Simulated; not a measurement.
Reaction: Br2 (molecular bromine, SMILES BrBr) → 2 Br (doublet) (the Br-Br bond breaks)
Each species at its own B3LYP-D3(BJ)/def2-TZVP minimum.

Wanted: bond dissociation energy (enthalpy at 298 K, B3LYP-D3(BJ) rigid-rotor harmonic-oscillator terms), in kJ/mol. Open shells are spin-unrestricted; no spin-orbit coupling. Cores are frozen in correlated methods (noble-gas shells, and filled d and f shells in the p block). No relativity. CBS(X,Y): correlation extrapolated as X^-3, Hartree-Fock from the larger set (Q,5: extrapolated as (X+1)exp(-9√X)). A bracket is a step between two methods taken in the basis named. Double hybrids freeze cores in their MP2 part. Spin-orbit terms, left out, reach several kcal/mol for Br and I, and more for heavier atoms.

From measured enthalpies of formation at 298 K: 46.1 kcal/mol (Active Thermochemical Tables 1.112 (ions: stationary electron), as tabulated in the package chemicals). The calculations leave out spin-orbit terms.

**Question.** What does PBE/def2-TZVPD give here, and how do the other levels compare?

**Answer.** PBE gives 242.0 kJ/mol, 49.2 kJ/mol above the measured value. Differences of the others from the measured value, with spin-orbit coupling left out: r2SCAN/def2-TZVPD 31.2; B3LYP/def2-TZVPD 12.8; PBE0/def2-TZVPD 26.3; wB97M-V/def2-TZVPD 13.4; B2PLYP/def2-TZVPD 10.6; CCSD(T)/CBS(cc-pVQZ,cc-pV5Z) 26.6; CCSD(T)/CBS(cc-pVQZ,cc-pV5Z) + [CCSDT(Q) - CCSD(T)]/cc-pVQZ + [CCSDTQ - CCSDT(Q)]/cc-pVDZ 27.2 kJ/mol. Nearer than PBE: r2SCAN/def2-TZVPD, B3LYP/def2-TZVPD, PBE0/def2-TZVPD, wB97M-V/def2-TZVPD, B2PLYP/def2-TZVPD, CCSD(T)/CBS(cc-pVQZ,cc-pV5Z), CCSD(T)/CBS(cc-pVQZ,cc-pV5Z) + [CCSDT(Q) - CCSD(T)]/cc-pVQZ + [CCSDTQ - CCSDT(Q)]/cc-pVDZ. Most of the coupled-cluster difference is the missing spin-orbit coupling: it lowers the two free Br atoms much more than Br2, and so weakens the measured bond. The smaller differences of B3LYP, wB97M-V and B2PLYP therefore come from underbinding that offsets this missing term, not from a better description of the bond.
